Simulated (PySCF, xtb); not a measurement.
C₄H₆F₂, SMILES CC(C)=C(F)F.

Harmonic wavenumbers (cm⁻¹) from GFN2-xTB (xtb) at its own minimum, in rising order: 106, 139, 177, 216, 324, 345, 458, 489, 503, 744, 984, 985, 990, 1079, 1158, 1159, 1266, 1403, 1412, 1465, 1473, 1475, 1482, 1796, 3009, 3011, 3022, 3027, 3063, 3063.

Question: What does PBE0-D3(BJ)/def2-SVP (PySCF) give at its own minimum? (The exact figures need the calculation; the answer reports its results.)

Answer: 152, 166, 185, 244, 334, 339, 534, 547, 627, 761, 971, 987, 992, 1087, 1206, 1282, 1346, 1403, 1414, 1448, 1455, 1464, 1468, 1865, 3044, 3047, 3118, 3119, 3181, 3181. Paired by order, the mean absolute difference is 43 cm⁻¹ and the zero-point energies are 56.9 and 58.6 kcal/mol.
